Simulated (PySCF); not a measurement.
## Converging InAt in the basis (CCSD(T))

PySCF, RHF reference; singlet, unpaired electrons none; De to In + At without counterpoise correction. Frozen cores follow the default of each basis and core potential.

```csv
basis,relativity,functions,Re (Å),ωe (cm⁻¹),De (eV),frozen orbitals
cc-pVDZ-PP,scalar-relativistic core potentials,46,2.890,153,3.11,8
def2-SVP,scalar-relativistic core potentials,52,2.887,155,3.15,8
def2-SVPD,scalar-relativistic core potentials,67,2.902,149,3.22,8
```

(1) How does each smaller set differ from the one with most functions, def2-SVPD?

Correlated steps freeze 8 core orbitals. Correlated levels converge slowly with the basis: in double zeta they bind strong bonds too weakly, by up to about 1 eV, and carry superposition errors of some tenths. Spin–orbit coupling is left out, which matters for elements this heavy, above all for dissociation energies. Where the molecule has an RHF reference, its open-shell atoms are computed with UHF.

Answers

(1) cc-pVDZ-PP: -1.2 pm, +2.7 % in ωe, -0.11 eV in De; def2-SVP: -1.5 pm, +4.0 % in ωe, -0.07 eV in De. All at CCSD(T); the set with most functions is neither the basis-set limit nor always the best.
